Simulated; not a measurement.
The plutonium ion Pu4+, 90 electrons, occupied as [Rn] 5f4.

Method: scalar-relativistic Kohn-Sham, BLYP, spin-unpolarised, spherical densities, finite nucleus; Fermi nuclear charge, rms radius 5.8948 fm; computed with a radial shooting solver on a logarithmic mesh with Libxc functionals.

Energy parts (hartree):
total: -29547.6818
kinetic: 35017.8476
electron-nucleus: -74899.7291
Hartree: 10824.5230
exchange-correlation: -490.3232

Orbitals (lengths in bohr, moments of r in powers of bohr; r(max) is where P^2 peaks; r(90%) holds 90 % of the orbital's charge):
orbital  occ.  eigenvalue (hartree)  r(90%)    r(max)       <r^4>
1s          2             -4491.804  0.0245  0.007817   1.747e-07
2s          2             -848.1993  0.0868   0.04673  0.00002367
2p          6             -700.1473  0.0851   0.04016  0.00002199
3s          2             -216.8406   0.210    0.1324   0.0008333
3p          6             -175.9349   0.221    0.1357    0.001009
3d         10             -141.4753   0.208    0.1110   0.0007811
4s          2             -57.10386   0.442    0.2945     0.01665
4p          6             -43.74468   0.482    0.3157     0.02334
4d         10             -30.66167   0.512    0.3185     0.02913
4f         14             -16.94373   0.526    0.2754     0.03237
5s          2             -14.00045   0.901    0.6083      0.2906
5p          6              -9.81255    1.02    0.6765      0.4797
5d         10              -5.49328    1.22    0.7610      0.9533
6s          2              -3.28202    1.95     1.277       6.334
6p          6              -2.22800    2.37     1.512       13.79
5f          4              -1.57561    1.93    0.9665       6.036
6d          0              -1.23359    3.32     2.010       51.38
7s          0              -1.16675    4.13     2.807       128.1

The highest occupied level is 5f at -42.874 eV. Summed over all electrons, <r^2> = 47.04 bohr^2, which gives a Langevin (diamagnetic) susceptibility term of -37.3 x 10^-6 cm^3/mol. For comparison, the ionisation energy in NIST's Atomic Spectra Database is 49 eV (theoretical). In exact Kohn-Sham theory the highest level is minus the ionisation energy, but local and semilocal functionals leave it too shallow, through self-interaction and a potential that decays too fast; potentials with the right tail come closer.

Beside tabulated values, note that spin-unpolarised runs miss the spin-polarisation part of the exchange energy of open shells, and scalar-relativistic runs lack spin-orbit coupling.

Run time: the run behind this took 0.24 s of wall time on one thread (processor not recorded).
